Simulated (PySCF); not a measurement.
Gas-phase reaction: 4 Si(OH)3OCH3 = 4 Si(OH)4 + C4H8 (1-butene)

Computed with PySCF and rigid-rotor harmonic-oscillator thermochemistry at 1 bar. S°(298 K) at PBE0/def2-TZVP differs from the NASA 1993 table for C4H8 (1-butene) (-15 J/mol/K); whether the harmonic model or the table's entry is off was not settled. † marks an energy on the PBE0/def2-TZVP geometry and frequencies. CCSD(T) freezes the core. All species are closed-shell singlets. B3LYP is the form with VWN-RPA correlation. No R ln 2 is added for the mirror-image form of Si(OH)3OCH3. Si(OH)3OCH3: computed as isolated molecules; such fragments, hydroxides, amides, oligomers or adducts are transient or little studied in the gas. CCSD(T) isn't extrapolated to the basis-set limit. The harmonic model lacks anharmonicity and excited electronic states, which grow with temperature; levels with a mode under 35 cm⁻¹ are left out. Internal rotation in Si(OH)3OCH3, Si(OH)4, C4H8 (1-butene) is treated as a harmonic vibration of one conformer, which makes the entropy rough.

ΔH° and ΔS° at 298 K: B3LYP/def2-TZVP† -124 kJ, 97 J/K; BLYP/def2-TZVP† -131 kJ, 97 J/K; CCSD(T)/def2-SVP† -101 kJ, 97 J/K.

Q: With the heat capacities included, give log10 K (1 bar) at 500, 800, 1000, 1200, 2000 K from B3LYP/def2-TZVP†, BLYP/def2-TZVP†, CCSD(T)/def2-SVP†.

A: 
```json
[
 {"T (K)": "500", "B3LYP/def2-TZVP†": "18.1", "BLYP/def2-TZVP†": "18.9", "CCSD(T)/def2-SVP†": "15.6"},
 {"T (K)": "800", "B3LYP/def2-TZVP†": "13.4", "BLYP/def2-TZVP†": "13.8", "CCSD(T)/def2-SVP†": "11.8"},
 {"T (K)": "1000", "B3LYP/def2-TZVP†": "11.8", "BLYP/def2-TZVP†": "12.2", "CCSD(T)/def2-SVP†": "10.6"},
 {"T (K)": "1200", "B3LYP/def2-TZVP†": "10.7", "BLYP/def2-TZVP†": "11.0", "CCSD(T)/def2-SVP†": "9.7"},
 {"T (K)": "2000", "B3LYP/def2-TZVP†": "8.5", "BLYP/def2-TZVP†": "8.7", "CCSD(T)/def2-SVP†": "7.9"}
]
```
